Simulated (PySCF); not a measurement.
C8H8SSi.
Geometry (PBE0-D3(BJ)/def2-SVP, Å), atoms numbered from 1 in this order:
```
atom  x, y, z in Å
S1     1.9773    2.8928   -0.2244
C2     1.5811    1.1691   -0.2263
C3     2.5692    0.1765   -0.1512
C4     2.2280   -1.1714   -0.1566
C5     0.8888   -1.5656   -0.2377
C6    -0.1034   -0.5961   -0.3132
C7     0.2343    0.7782   -0.3081
C8    -0.9128    1.7013   -0.3936
C9    -2.1494    1.1645   -0.4688
Si10  -1.9795   -0.6973   -0.4346
H11    3.3119    2.7337   -0.1136
H12    3.6214    0.4651   -0.0878
H13    3.0194   -1.9228   -0.0964
H14    0.6354   -2.6288   -0.2409
H15   -0.7341    2.7829   -0.3934
H16   -3.0419    1.7900   -0.5334
H17   -2.6215   -1.3557    0.7446
H18   -2.4638   -1.3873   -1.6697
```

Computed, not measured: PySCF 2.14.0, density-fitted response routines, TDDFT B3LYP/def2-SVPD, vertical, gas phase, core orbitals frozen in the response.

Transition dipole moments from the ground state, in atomic units and in the frame of the coordinates above (overall signs are arbitrary), for the states with f of 0.002 or more among the lowest 8:

```tsv
state	E (eV)	μx	μy	μz
S1	3.715	-0.861	0.031	-0.057
S2	4.412	0.547	-0.295	0.039
S3	4.854	-0.755	-1.008	-0.049
S4	4.930	0.086	0.085	-0.142
S5	5.388	0.584	-0.773	0.053
S6	5.504	-0.025	0.002	0.298
S8	5.732	-0.004	0.017	0.123
```

Task: What oscillator strength does each state have?

Result: f = (2/3) ΔE |μ|² with ΔE in hartree (27.2114 eV).

```json
{"state": "S1", "|μ|² (au)": "0.745", "|μ| (D)": "2.19", "f": "0.068"}
{"state": "S2", "|μ|² (au)": "0.388", "|μ| (D)": "1.58", "f": "0.042"}
{"state": "S3", "|μ|² (au)": "1.587", "|μ| (D)": "3.20", "f": "0.189"}
{"state": "S4", "|μ|² (au)": "0.035", "|μ| (D)": "0.47", "f": "0.004"}
{"state": "S5", "|μ|² (au)": "0.941", "|μ| (D)": "2.47", "f": "0.124"}
{"state": "S6", "|μ|² (au)": "0.090", "|μ| (D)": "0.76", "f": "0.012"}
{"state": "S8", "|μ|² (au)": "0.015", "|μ| (D)": "0.31", "f": "0.002"}
```

Task: What angle do the transition dipoles of S1 and S2 make?

Result: |cos θ| = |μa·μb| / (|μa| |μb|) = 0.90, so θ ≈ 26° (taken between 0 and 90°, since the signs are arbitrary).

Task: How is the summed strength of these states shared among x, y and z?

Result: (2/3) Σ ΔE μα² gives 0.213 for x, 0.210 for y and 0.018 for z, 0.441 in all.

Task: What peak molar absorption coefficient would the strongest computed level give as a lone Gaussian band 0.5 eV wide at half height?

Result: ε(max) = 2.175×10⁸ f / FWHM, with the width in cm⁻¹. S3: 2.175×10⁸ × 0.1887 / 4033 ≈ 10000 L mol⁻¹ cm⁻¹.

The vertical ionisation energy (ΔSCF) is 7.87 eV, 2.13 eV above S8.

One conformer stands for the species.

Timing: the TDDFT B3LYP/def2-SVPD run behind this (18 atoms in its input) needed 18 min of wall time on one thread of Intel Xeon at 2.5 GHz, with a peak memory of 1.1 GiB. The host was shared with other jobs, which can slow a run.
